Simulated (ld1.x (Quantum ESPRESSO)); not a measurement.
## What the settings do to the TM potential of americium (Am)

Base potential:

```json
{
 "Element": "americium (Am)",
 "Generator": "ld1.x (Quantum ESPRESSO) 7.5",
 "Type": "norm-conserving Troullier–Martins (Kleinman–Bylander form)",
 "Functional": "LDA (PZ)",
 "Relativity": "scalar-relativistic",
 "Frozen core": "[Rn] 5f6",
 "Valence charge": "3",
 "Reference configuration": "6d1 7s1.75 7p0.25",
 "Partial waves": "7s (bound): rc 3.40 bohr; 7p (bound): rc 4.20 bohr; 6d (bound): rc 3.20 bohr; 6f channel at 0.45 Ry: rc 3.80 bohr",
 "Local potential": "all-electron potential smoothed inside 3.80 bohr (lloc = -1)",
 "Core correction": "a·sin(br)/r model core inside 2.85 bohr"
}
```

Cutoffs, loose and tight: the cutoffs (Ry, on a coarse ladder) from which the occupation-weighted sum of valence levels, in a spherical-Bessel basis at the reference potential, stays within 10 and 1 mRy of its value at 400 Ry. They do not see the model core or the augmentation charge, which bear on the density cutoff. Test errors are all-electron minus pseudo excitation energies from the reference, over the configurations 6d1 7s2 7p0; 6d1 7s1 7p0; 6d1 7s0 7p0; 6d0 7s2 7p1; 6d0 7s2 7p0; 6d1 7s1 7p1; 6d2 7s0 7p0 (two spin-polarised tests are not counted in the largest error). A dash means not determined; rows that change the core or the reference have their own tests. The largest error is taken over the tests solved by every variant that gives reliable tests at all: 6d0 7s2 7p1; 6d1 7s0 7p0; 6d1 7s1 7p0; 6d1 7s1 7p1; 6d1 7s2 7p0; 6d2 7s0 7p0.

A true bound ghost makes a file unfit for plane-wave use even where its test errors are small: the radial tests pick states by their node count and pass the ghost by. Where a test does run into it, the solver fails or the error is huge.

```csv
change,outcome,"cutoff, loose","cutoff, tight",bound ghosts,largest test error (meV)
base,generated,10 Ry,12 Ry,none,-101
local potential all-electron potential smoothed inside 4.60 bohr (lloc = -1),generated,10 Ry,12 Ry,none,-126
local potential all-electron potential smoothed inside 3.25 bohr (lloc = -1),generated,10 Ry,12 Ry,none,-98
wave 7p (bound): rc 4.20 bohr becomes 7p (bound): rc 3.32 bohr,generated,10 Ry,12 Ry,none,-104
"all radii but the core radius scaled by about 1.04 (s 3.54, p 4.38, d 3.34, f 3.96 bohr); local potential all-electron potential smoothed inside 3.96 bohr (lloc = -1)",generated,10 Ry,12 Ry,none,-104
reference 6d1 7s2 7p0,generated,10 Ry,12 Ry,none,-119
functional PBE,generated,10 Ry,12 Ry,none,-95
```

**Question.** What comes out with this change to the base: core [Xe] 4f14 5d10 6s2, valence charge 15; reference 5f7 6p6 6d1 7s1 7p0; waves now 7s (bound): rc 3.05 bohr; 6p (bound): rc 2.60 bohr; 6d (bound): rc 2.90 bohr; 5f (bound): rc 1.55 bohr; local potential all-electron potential smoothed inside 1.20 bohr (lloc = -2); core correction Bessel-smoothed model core inside 0.75 bohr?

**Answer.** outcome: generated; cutoff, loose: 110 Ry; cutoff, tight: 140 Ry; bound ghosts: s; largest test error (meV): +301 over the solved tests; 1 of 9 tests not solved or not reliable.

**Question.** What comes out with this change to the base: wave 7s (bound): rc 3.40 bohr becomes 7s (bound): rc 4.50 bohr?

**Answer.** outcome: generated; cutoff, loose: 10 Ry; cutoff, tight: 12 Ry; bound ghosts: none; largest test error (meV): -161.

Run times: 9 timed runs behind this took 3.6 to 8.4 s of wall time each (median 3.8 s), on one thread (processor not recorded).
